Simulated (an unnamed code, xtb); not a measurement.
**Relative energy of two isomers of C5H4F2O**

Structure I: `FC1(F)C=COC=C1`, a singlet. Structure II: `O=C1C=C(F)C[C@@H]1F`, a singlet. Both are isolated molecules in the gas phase, relaxed with PBE0-D3(BJ)/def2-SVP; the shapes shown needn't be the lowest conformers.

I (Å):

```yaml
atoms:
  - { symbol: C, position_ang: [-3.1476, 0.6404, -0.8671] }
  - { symbol: C, position_ang: [-2.0239, 1.5828, -0.6510] }
  - { symbol: C, position_ang: [-0.8478, 1.1713, -0.1617] }
  - { symbol: C, position_ang: [-1.5496, -1.0191, 0.0053] }
  - { symbol: C, position_ang: [-2.7673, -0.7375, -0.4742] }
  - { symbol: F, position_ang: [-4.2530, 1.0478, -0.1687] }
  - { symbol: F, position_ang: [-3.5498, 0.6695, -2.1759] }
  - { symbol: O, position_ang: [-0.5732, -0.1051, 0.1749] }
  - { symbol: H, position_ang: [-2.1782, 2.6329, -0.9027] }
  - { symbol: H, position_ang: [0.0067, 1.8260, 0.0142] }
  - { symbol: H, position_ang: [-1.2242, -2.0155, 0.3070] }
  - { symbol: H, position_ang: [-3.5112, -1.5276, -0.5857] }
```

II (Å):

```xyz
12

C    -2.0915   -0.2350    0.5761
C    -1.6580    1.0823    0.0874
C    -0.5159    0.9098   -0.5971
C    -0.0188   -0.4934   -0.6765
C    -0.9218   -1.2096    0.3255
F     0.1706    1.8552   -1.1961
F    -1.3582   -2.4201   -0.1163
O    -3.1355   -0.5402    1.0896
H    -2.2066    2.0128    0.2249
H     1.0580   -0.5599   -0.4591
H    -0.1839   -0.9086   -1.6848
H    -0.4008   -1.3555    1.2892
```

Quicker runs give these differences E(II) − E(I): GFN2-xTB +0.072 eV; HF/STO-3G −0.394 eV (at GFN2-xTB geometries); r2SCAN-D4/def2-SVP −0.143 eV (at GFN2-xTB geometries).

**Question.** Estimate E(II) − E(I) at the level CCSD(T)/def2-SVP + ΔMP2/def2-TZVPP.

**Answer.** Calculated at CCSD(T)/def2-SVP + ΔMP2/def2-TZVPP: E(II) − E(I) = −0.154 eV, so structure II lies lower.

Level by level:

```csv
level,geometry,E(II) − E(I) (eV),departure from the last row (eV),"job, with rough time for the two"
GFN2-xTB,GFN2-xTB,+0.072,+0.227,optimisation
HF/STO-3G,GFN2-xTB,−0.394,−0.240,"single point, 0.32 s"
r2SCAN-D4/def2-SVP,GFN2-xTB,−0.143,+0.011,"single point, 3.1 s"
PBE0-D3(BJ)/def2-SVP,PBE0-D3(BJ)/def2-SVP,−0.188,−0.034,"optimisation, 36 s"
HF/def2-SVP,PBE0-D3(BJ)/def2-SVP,−0.167,−0.013,part of the CCSD(T) run
MP2/def2-SVP,PBE0-D3(BJ)/def2-SVP,−0.211,−0.057,part of the CCSD(T) run
CCSD(T)/def2-SVP,PBE0-D3(BJ)/def2-SVP,−0.165,−0.011,single point
CCSD(T)/def2-SVP + ΔMP2/def2-TZVPP,PBE0-D3(BJ)/def2-SVP,−0.154,,"single point, 60 s"
```

As drawn, II has 1 C=O, 2 C–C in place of 1 C=C, 2 C–O. Structure I has a 6-membered ring, II a 5-membered ring.

GFN2-xTB puts the two in the other order. The largest departure from CCSD(T)/def2-SVP + ΔMP2/def2-TZVPP is that of HF/STO-3G, 0.240 eV. The last row adds to CCSD(T) the change of the MP2 difference between the two basis sets, here +0.011 eV.

With thermal terms from frequencies at re-optimised GFN2-xTB minima (ideal gas, soft modes damped towards free rotors, one conformer each, 298.15 K, 1 atm): on the last row, ΔE + ΔZPE = −0.147, ΔH = −0.138, ΔG = −0.184 eV.

The correlated steps freeze 8 core orbitals. Mirror images aren't counted in ΔG. Codes used: unnamed code, xtb 6.7.1; the last row on 4 threads of Arm Neoverse V2 on a shared host.
